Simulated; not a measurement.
Geometry (Å), basis def2-TZVPD:
```xyz
6

Al     0.00015    -0.10214     0.06835
C     -0.00216     1.48734    -0.99529
H     -0.73085     2.18583    -0.57909
H     -0.27444     1.22291    -2.01904
H      0.99752     1.92570    -0.97157
F      0.00209    -1.43674     0.96143
```

Output of a run of the program:

```
Functional definition: SVWN5
integrals: 0.05 GiB planned
788 factors; their error is unknown
mean field: 0.52 GiB planned
mean field evaluation 1: about -10287.5321 eV, gradient 1.0e2 eV
mean field evaluation 2: about -10015.1467 eV, gradient 1.8e2 eV
mean field evaluation 4: about -10314.6525 eV, gradient 3.4e1 eV
mean field evaluation 8: about -10320.4363 eV, gradient 1.7e-1 eV
mean field evaluation 16: about -10320.4180 eV, gradient 1.4e-3 eV
mean field evaluation 32: about -10313.6822 eV, gradient 2.7e1 eV
mean field evaluation 64: about -10319.2588 eV, gradient 7.0e-1 eV
mean field -10320.41802148 eV, -379.2683668589 hartree, gradient 1.5e-6 eV, S^2 0.751780; 9 other end points of the search recorded, 0 dependent functions left out
reference -10320.41806395 eV, -379.2683684196 hartree; 15, 14 occupied and 132, 133 virtual orbitals, 788 factors
Total energy: -10320.41806395 eV, -379.2683684196 hartree
```

Problem. Write an input that produces this run.

Solution. Several could match; the one computed here: 
Input:
```yaml
crystal:
  periodic: [false, false, false]
  atoms:
    - {symbol: Al, position_ang: [0.00014859, -0.10214327, 0.06835206]}
    - {symbol: C, position_ang: [-0.00216366, 1.48733853, -0.99529469]}
    - {symbol: H, position_ang: [-0.73084970, 2.18583221, -0.57908772]}
    - {symbol: H, position_ang: [-0.27443525, 1.22291216, -2.01903874]}
    - {symbol: H, position_ang: [0.99752483, 1.92570497, -0.97157135]}
    - {symbol: F, position_ang: [0.00209004, -1.43673534, 0.96143213]}
basis:
  gaussian:
    orbitals: def2-TZVPD
hamiltonian:
  xc: {name: SVWN5}
total_charge: 2
magnetization: {spin_polarized: true, initial_magnetization: 1}
```

This state (charge 2, doublet) is run at the relaxed geometry of the species with charge 1 and multiplicity 1.
